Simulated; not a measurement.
Consider the substitution at a C–O bond: `CO[SiH](F)O[SiH2]Cl` + `C[Se][SiH](O)F` → `CO[SiH](F)[Se]C` + `O[SiH](F)O[SiH2]Cl`.

Program: an electronic-structure code. Geometries: PBE0-D4/def2-TZVP. ΔE: electronic, gas phase. CCSD(T)/CBS adds triple-zeta CCSD(T) − MP2 to the extrapolated MP2 energy (def2 sets, frozen cores). Functionals use def2-TZVPP. B3LYP here is the variant with VWN-RPA as its local correlation; programs differ in this. For Se outer-core shells are correlated without core-valence functions, which leaves a few kJ/mol of doubt a bond. Scalar relativity is left out up to krypton. Each species was taken in one conformer, which may not be the lowest.

| level | ΔE (kJ/mol) | difference from CCSD(T)/CBS |
| --- | --- | --- |
| PBE-D4 | 0.6 | 1.2 |
| r2SCAN-D4 | 0.5 | 1.1 |
| PBE0-D4 | 0.4 | 1.0 |
| B3LYP-D4 | 0.8 | 1.4 |
| ωB97X-V | 0.7 | 1.3 |
| ωB97M-V | 0.3 | 0.9 |
| B2PLYP | 0.5 | 1.1 |
| PBE | 0.6 | 1.2 |
| r2SCAN | 0.2 | 0.8 |
| PBE0 | 0.3 | 0.9 |
| B3LYP | 1.1 | 1.7 |
| HF/def2-TZVPP | 1.6 | 2.2 |
| MP2/def2-TZVPP | -0.6 | 0.0 |
| SCS-MP2/def2-TZVPP | 0.2 | 0.8 |
| CCSD/def2-TZVPP | 0.4 | 1.0 |
| CCSD(T)/def2-TZVPP | 0.0 | 0.6 |
| HF/def2-QZVPP | 1.4 | 2.0 |
| MP2/def2-QZVPP | -1.0 | -0.4 |
| SCS-MP2/def2-QZVPP | -0.2 | 0.4 |
| HF/CBS(def2) | 1.4 | 2.0 |
| MP2/CBS(def2) | -1.2 | -0.6 |
| CCSD/CBS(def2) | -0.2 | 0.4 |
| CCSD(T)/CBS | -0.6 | 0 |

Largest T1 diagnostic among the species: 0.011.

CCSD(T)/CBS has its own doubt, a few kJ/mol and more with outer-core shells, so smaller differences from it don't rank the levels.

Wall-clock times of runs on species here (10 to 13 atoms): PBE-D4/def2-TZVPP single point (4 runs), 1.1 to 4.1 s each on 2 to 4 threads, plus one NVIDIA H100 GPU for 2 of the runs; PBE0-D4/def2-TZVP relaxation (4 runs), 18 s to 2.6 min each on 2 to 4 threads, plus one NVIDIA H100 GPU for 2 of the runs. They ran on various AMD EPYC and Arm Neoverse processors. The hosts and some GPUs were shared, so the times are rough. The program was a development build.
